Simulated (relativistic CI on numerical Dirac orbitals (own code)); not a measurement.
## Th¹⁴⁺: q coefficients and field-shift factors

Computed by Dirac-Coulomb-Breit CI, KLI orbitals optimised for each configuration, derivatives by finite differences, unscaled Slater integrals, QED left out (own radial code, finite nucleus).

Configuration list (outside the closed core [Kr] 4d10 4f14): 5s2 5p6 5d8, 5s2 5p6 5d7 5f, 5s2 5p5 5d9, 5s2 5p6 5d7 6s, 5s2 5p4 5d10, 5s2 5p6 5d7 6p, 5s2 5p6 5d6 6s2, 5s 5p6 5d9. Levels of other configurations are missing.

With x = (α/α₀)² − 1 an excitation energy changes as ω = ω₀ + qx; K = 2q/ω₀ is the relative enhancement. Terms are leading LS components, so labels can repeat. The field-shift factor is F = δν/δ⟨r²⟩ for the transition from the lowest level.

Lowest level 5s2 5p6 5d8 3F_4.

```
              Level  ω₀ (cm⁻¹)  q (cm⁻¹)  F (GHz/fm²)
   5s2 5p6 5d8 1D_2      13333     -1088        0.887
   5s2 5p6 5d8 3P_0      41517      3520         2.54
   5s2 5p6 5d8 3F_3      55770     57820         6.73
   5s2 5p6 5d8 3P_2      69980     58740         7.94
   5s2 5p6 5d8 3P_1      77197     57830         8.84
   5s2 5p6 5d8 1G_4      82715     55990         7.85
   5s2 5p6 5d8 3F_2     123457    115900         13.7
   5s2 5p6 5d8 1S_0     164075    113700         14.8
5s2 5p6 5d7 6s 5F_5     556904   -280600          772
5s2 5p6 5d7 6s 3F_4     571268   -273700          751
5s2 5p6 5d7 6s 3P_2     582732   -279600          765
5s2 5p6 5d7 6s 3D_1     587694   -276100          758
5s2 5p6 5d7 6s 3D_3     589745   -274000          770
5s2 5p6 5d7 6s 3D_2     597770   -268600          759
5s2 5p6 5d7 6s 5F_4     614513   -222300          772
5s2 5p6 5d7 6s 5F_3     620524   -219600          772
5s2 5p6 5d7 6s 3G_5     629635   -225000          774
5s2 5p6 5d7 6s 5F_1     631129   -219700          776
5s2 5p6 5d7 6s 5P_3     634120   -218400          766
5s2 5p6 5d7 6s 5P_2     635189   -220800          764
5s2 5p6 5d7 6s 3H_4     637205   -218100          760
5s2 5p6 5d7 6s 3P_1     642653   -217800          763
5s2 5p6 5d7 6s 3H_6     644179   -222500          773
```

At this charge energies of transitions that change n are usually good to better than 1 %, and those within a shell (Δn = 0) to a few per cent. Terms inside the open d or f shell come out 10 to 20 % too wide with unscaled integrals. Levels and lines within the n = 5 or 6 shells can be off by up to 10 % or somewhat more, and those that change n by about 2 %, since core polarisation is missing.

(1) Which transition from the lowest level has the largest |K|?

Answers

(1) 5s2 5p6 5d8 3F_3 at 55770 cm⁻¹, K = 2.07.
